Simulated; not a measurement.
Task: Charge is removed step by step from the 3d down level of No74+, starting from [Ar] 3d(up 5, down 5). Method: scalar-relativistic Kohn-Sham, r2SCAN, spin-polarised, spherical densities, finite nucleus; meta-GGA in the generalised Kohn-Sham scheme; Fermi nuclear charge, rms radius 5.9 fm (estimated from 0.836 A^(1/3) + 0.57 fm); computed with a radial shooting solver on a logarithmic mesh with Libxc functionals. At the starting occupation the eigenvalue is -9731.5 eV. Estimate the energy to remove one whole electron from this level, the eigenvalue at the end, and how far E(n) bends from a straight line.

Result: Delta-SCF 9819.3 eV; final eigenvalue -9921.8 eV; the deviation from the straight line is -23.780 eV at 0.5 electron removed, the largest on the grid computed. Slater's transition state (half an electron removed) gives 9826.6 eV. Integrating minus the eigenvalue over the occupation (Janak's theorem) gives 9826.6 eV. In this scalar-relativistic scheme the density is built from large components alone, so the theorem holds only approximately. The mean slope of the eigenvalue, de/dn, is 190 eV per electron. Ionisation energy of No74+ in the NIST Atomic Spectra Database: 9680 eV (theoretical).

Beside tabulated values, note that scalar-relativistic runs lack spin-orbit coupling.

Timing: 9 timed runs behind this took 0.14 s of wall time each, on one thread (processor not recorded).
